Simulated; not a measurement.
Results of a calculation; reference values are marked as such.
All-electron atom: N2+ in [He] 2s2 2p1. Level of theory: non-relativistic Kohn-Sham, PBE, spin-polarised, spherical densities, point nucleus; open shells are filled with parallel spins first (a radial shooting solver on a logarithmic mesh with Libxc functionals).

Unscreened Slater integrals over Kohn-Sham orbitals (hartree). They are taken over the spin-up orbitals.

integral      value
F0(2p,2p)   0.81097
F2(2p,2p)   0.37812
F0(2p,2s)   0.78993
G1(2p,2s)   0.48261
F0(2p,1s)    1.1326
G1(2p,1s)   0.13766
F0(2s,2s)   0.77725
F0(2s,1s)    1.0925
G0(2s,1s)  0.087720
F0(1s,1s)    4.1039

Derived for the open shells (J is the average intra-shell exchange parameter used in DFT+U). 2p: J = F2/5 = 0.07562 hartree.

The calculation behind this took 0.09 s (wall time) on one thread (processor not recorded).
